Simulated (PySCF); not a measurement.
Calculation: PBE-D3(BJ)/def2-TZVP // BP86-D3(BJ)/def2-SVP (PySCF). All species are isolated molecules in the gas phase. 

Reference species: [Ti(F)4] (neutral, multiplicity 1).

```
Item                                         Value
----------------------------------------  --------
charge on the central atom (meta-Löwdin)    1.54 e
charge on the central atom (Mulliken)       1.48 e
LUMO                                      -4.10 eV
```

After one change: the charge on the central atom (meta-Löwdin) decreases by 0.10 e; the charge on the central atom (Mulliken) drops by 0.14 e; the LUMO goes up by 0.48 eV.

Question: What was changed between the two runs? The new species is one of these.
A. [Ti(F)(CH3)3]
B. [Ti(F)2(CH3)2]
C. [Ti(CH3)4]
D. [Ti(F)3(CH3)]

Answer: D, [Ti(F)3(CH3)]
